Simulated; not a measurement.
The numbers below are computed, except where a source is named.
Species: Rn47+. Configuration: [Kr] 4d3 (the NIST ground configuration). Code: a radial shooting solver on a logarithmic mesh with Libxc functionals. Model: Dirac Kohn-Sham, PBE, spin-unpolarised, spherical densities, finite nucleus; open shells fill j = l - 1/2 first; Fermi nuclear charge, rms radius 5.6915 fm.

Unscreened Slater integrals over Kohn-Sham orbitals (eV). Large and small components are both included. Empty in this configuration: 4d5/2.

integral          value
F0(4d3/2,4d3/2)  73.233
F2(4d3/2,4d3/2)  37.062
F0(4d3/2,4p3/2)  71.658
F2(4d3/2,4p3/2)  36.298
G1(4d3/2,4p3/2)  43.774
G3(4d3/2,4p3/2)  28.334
F0(4d3/2,4p1/2)  74.383
G1(4d3/2,4p1/2)  47.631
F0(4d3/2,4s1/2)  73.853
G2(4d3/2,4s1/2)  36.342
F0(4d3/2,4d5/2)  72.483
F2(4d3/2,4d5/2)  36.724
G2(4d3/2,4d5/2)  36.453
G4(4d3/2,4d5/2)  24.874
F0(4p3/2,4p3/2)  70.460
F2(4p3/2,4p3/2)  36.458
F0(4p3/2,4p1/2)  72.926
G2(4p3/2,4p1/2)  36.238
F0(4p3/2,4s1/2)  72.451
G1(4p3/2,4s1/2)  48.006
F0(4p3/2,4d5/2)  70.980
F2(4p3/2,4d5/2)  36.115
G1(4p3/2,4d5/2)  44.224
G3(4p3/2,4d5/2)  28.525
F0(4p1/2,4p1/2)  75.836
F0(4p1/2,4s1/2)  75.243
G1(4p1/2,4s1/2)  49.941
F0(4p1/2,4d5/2)  73.593
G3(4p1/2,4d5/2)  29.853
F0(4s1/2,4s1/2)  74.732
F0(4s1/2,4d5/2)  73.093
G2(4s1/2,4d5/2)  36.175
F0(4d5/2,4d5/2)  71.768
F2(4d5/2,4d5/2)  36.446
F4(4d5/2,4d5/2)  24.857

Time and hardware: the calculation behind this took 0.1 s on one thread (processor not recorded).
